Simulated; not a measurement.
All-electron atom: the nobelium ion No2+ in [Rn] 5f14.

Calculated with a radial shooting solver on a logarithmic mesh with Libxc functionals: scalar-relativistic Kohn-Sham, PBE, spin-unpolarised, spherical densities, finite nucleus; Fermi nuclear charge, rms radius 5.9 fm (estimated from 0.836 A^(1/3) + 0.57 fm); hard spherical wall at 15 bohr.

Energy parts (hartree):
part                       energy
total                 -36540.9273
kinetic                45155.3449
electron-nucleus      -94479.3721
Hartree                13354.3462
exchange-correlation    -571.2463

Orbitals (lengths in bohr, moments of r in powers of bohr; <r^-3> diverges for s and p1/2; r(90%) holds 90 % of the orbital's charge):
1s: occ. 2; eigenvalue (hartree) -5510.677; r(90%) 0.0218; <r^4> 1.106e-07
2s: occ. 2; eigenvalue (hartree) -1074.096; r(90%) 0.0765; <r^4> 0.00001432
2p: occ. 6; eigenvalue (hartree) -855.2009; <r^-3> 74720; r(90%) 0.0770; <r^4> 0.00001473
3s: occ. 2; eigenvalue (hartree) -280.1088; r(90%) 0.186; <r^4> 0.0005037
3p: occ. 6; eigenvalue (hartree) -220.7243; <r^-3> 18890; r(90%) 0.199; <r^4> 0.0006587
3d: occ. 10; eigenvalue (hartree) -177.2264; <r^-3> 1885; r(90%) 0.188; <r^4> 0.0005177
4s: occ. 2; eigenvalue (hartree) -75.74590; r(90%) 0.386; <r^4> 0.009679
4p: occ. 6; eigenvalue (hartree) -56.43543; <r^-3> 5241; r(90%) 0.426; <r^4> 0.01430
4d: occ. 10; eigenvalue (hartree) -39.85554; <r^-3> 486.3; r(90%) 0.450; <r^4> 0.01750
4f: occ. 14; eigenvalue (hartree) -23.30520; <r^-3> 112.7; r(90%) 0.451; <r^4> 0.01737
5s: occ. 2; eigenvalue (hartree) -17.89608; r(90%) 0.768; <r^4> 0.1544
5p: occ. 6; eigenvalue (hartree) -11.66848; <r^-3> 1375; r(90%) 0.882; <r^4> 0.2665
5d: occ. 10; eigenvalue (hartree) -5.94164; <r^-3> 107.5; r(90%) 1.04; <r^4> 0.5100
5f: occ. 14; eigenvalue (hartree) -0.76976; <r^-3> 13.19; r(90%) 1.69; <r^4> 4.170
6s: occ. 2; eigenvalue (hartree) -2.89842; r(90%) 1.72; <r^4> 3.836
6p: occ. 6; eigenvalue (hartree) -1.49805; <r^-3> 196.2; r(90%) 2.26; <r^4> 11.27
6d: occ. 0; eigenvalue (hartree) -0.47407; <r^-3> 5.495; r(90%) 4.04; <r^4> 111.6
7s: occ. 0; eigenvalue (hartree) -0.59202; r(90%) 4.49; <r^4> 175.0
7p: occ. 0; eigenvalue (hartree) -0.37156; <r^-3> 23.55; r(90%) 5.98; <r^4> 551.6

The highest occupied level is 5f at -20.946 eV. The electron density at the nucleus is 1.636e+07 e/bohr^3 (large components only). The pressure on the wall is 1.25e-11 GPa. The density falls to 0.001 e/bohr^3 at r = 3.43 bohr.

Run time: the calculation behind this took 0.2 s (wall time) on one thread (processor not recorded).
